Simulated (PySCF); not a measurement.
**Unknowns**

Method: NMR shieldings at PBE0/pcSseg-1/GIAO, GFN2-xTB structure, in PySCF 2.14.0 with density-fitted response routines (single conformer, in vacuum, rapidly exchanging positions averaged, relativity neglected).

Scale: ¹H (σref 31.72) and ¹³C (σref 186.93) against TMS (reference shieldings calculated alike). Splittings of carbon signals by F and P are missing where no couplings were computed. Where no couplings were computed, multiplicities follow the n + 1 count of equivalent neighbours, and m marks all less simple cases (inequivalent or close neighbours, rings, F or P nearby). Shifts are as computed. Against solution values, carbons near 30 ppm lie about +3 ppm off and those near 130 ppm about +5 ppm. Of 1211 compounds with measured shifts, 218 miss one by over three times the rms of a fit or turn the order of signals round; such compounds aren't used in these exercises.

**Question.** C4H3F3O2. ¹H NMR (400 MHz, computed): δ 4.10 (s, 3H). ¹³C{¹H} NMR (computed): δ 172.0, 166.3, 131.7, 54.5. Give a structure.

**Answer.** SMILES COC(=O)C(F)=C(F)F. The formula gives 2 degrees of unsaturation (no ring in the answer). 4 carbon signals for 4 carbons: no two carbons are equivalent. Carbon types of the structure: 3 × C, 1 × CH3, which accounts for all hydrogens. δC 172.0: β carbon of a C=C–C=O unit; conjugation with the carbonyl draws π density from the β position. δC 166.3: ester carbonyl carbon; lone-pair donation from the attached heteroatom keeps it upfield of a ketone carbonyl. δC 131.7: α carbon of a C=C–C=O unit; an sp2 carbon of a C=C bond. δH 4.10: hydrogen on a methyl carbon bonded to O; its carbon carries O, an electronegative neighbour.

The data come from this structure; uniqueness wasn't tested.

**Question.** C7H4F2. ¹H NMR (500 MHz, computed): δ 7.14 (m, 1H), 6.76 (m, 1H), 3.64 (s, 2H). ¹³C{¹H} NMR (computed): δ 175.1 (C), 160.6 (C), 141.0 (C), 110.9 (CH), 106.8 (C), 105.9 (CH), 26.8 (CH2). Give a structure.

**Answer.** SMILES C1=C(F)C=C2C(=C1F)C2. Rings plus π bonds: 5 (2 rings in the answer). 7 carbon signals for 7 carbons: no two carbons are equivalent. Carbon types of the structure: 4 × C, 2 × CH, 1 × CH2, which accounts for all hydrogens. δC 175.1, 160.6: aromatic carbon bearing fluorine; σ withdrawal by the attached heteroatom moves it downfield of the ring CH carbons. δC 141.0, 106.8: substituted aromatic carbon. δC 110.9, 105.9: aromatic CH. δC 26.8: three-membered-ring carbon; carbons of three-membered rings are unusually shielded.

The data come from this structure; uniqueness wasn't tested.

Cost: of two timed runs behind this (PBE0/pcSseg-1 NMR shielding; inputs of 12 to 13 atoms), the shorter took 16 s of wall time and the longer 22 s, on one thread (processor not recorded).
